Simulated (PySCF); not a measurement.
C3H8O2Si, SMILES C=C[Si@@H](O)OC. Atoms are numbered in the order given.

```xyz
14

C      2.4218    -0.1881    -0.5241
C      1.5615    -0.8868     0.2265
Si    -0.2612    -0.5343     0.2469
O     -0.8102    -0.1784     1.7779
O     -0.4545     0.7430    -0.7984
C     -1.6915     1.2902    -1.1600
H      2.0720     0.6215    -1.1737
H      3.4985    -0.3933    -0.5237
H      1.9526    -1.6926     0.8623
H     -1.1128    -1.6809    -0.1699
H     -0.2845     0.4623     2.2669
H     -2.2341     1.6948    -0.2870
H     -1.5233     2.1137    -1.8707
H     -2.3454     0.5458    -1.6508
```
Charge 0, spin multiplicity 1.

The structure is a stationary point at PBE0-D3(BJ)/def2-SVP. The structure was generated by enumeration; whether it is a known compound was not checked. The values are those of a single conformer.

The numbers are results of PySCF with CAM-B3LYP/def2-TZVP, not measurements.

Atomic charges (e):

```
atom  meta-Löwdin    IAO
----  -----------  -----
C1          -0.20  -0.25
C2          -0.40      …
Si3          1.20      …
O4          -0.76  -0.80
O5          -0.63  -0.66
C6          -0.10      …
H7           0.13   0.15
H8           0.12   0.14
H9           0.12   0.15
H10         -0.14  -0.18
H11          0.35      …
H12          0.10      …
H13          0.12      …
H14          0.10      …
```

Task: Some entries are withheld; supply them. (Estimate from the structure and the level; the computed values follow.)

Result: 
- C2, IAO: -0.48
- Si3, IAO: 1.35
- C6, IAO: -0.18
- H11, IAO: 0.36
- H12, IAO: 0.13
- H13, IAO: 0.15
- H14, IAO: 0.12

Computed Mayer and Wiberg (Löwdin basis) orders of the bonds:
```json
[
 {"bond": "C1–C2", "Mayer": "1.89", "Wiberg": "2.21"},
 {"bond": "C2–Si3", "Mayer": "0.98", "Wiberg": "1.09"},
 {"bond": "Si3–O4", "Mayer": "1.20", "Wiberg": "1.64"},
 {"bond": "Si3–O5", "Mayer": "1.13", "Wiberg": "1.50"},
 {"bond": "O5–C6", "Mayer": "0.95", "Wiberg": "1.54"},
 {"bond": "C1–H7", "Mayer": "0.95", "Wiberg": "0.89"},
 {"bond": "C1–H8", "Mayer": "0.96", "Wiberg": "0.90"},
 {"bond": "C2–H9", "Mayer": "0.95", "Wiberg": "0.84"},
 {"bond": "Si3–H10", "Mayer": "0.95", "Wiberg": "0.90"},
 {"bond": "O4–H11", "Mayer": "0.88", "Wiberg": "1.02"},
 {"bond": "C6–H12", "Mayer": "0.97", "Wiberg": "0.94"},
 {"bond": "C6–H13", "Mayer": "0.97", "Wiberg": "0.94"},
 {"bond": "C6–H14", "Mayer": "0.98", "Wiberg": "0.94"}
]
```
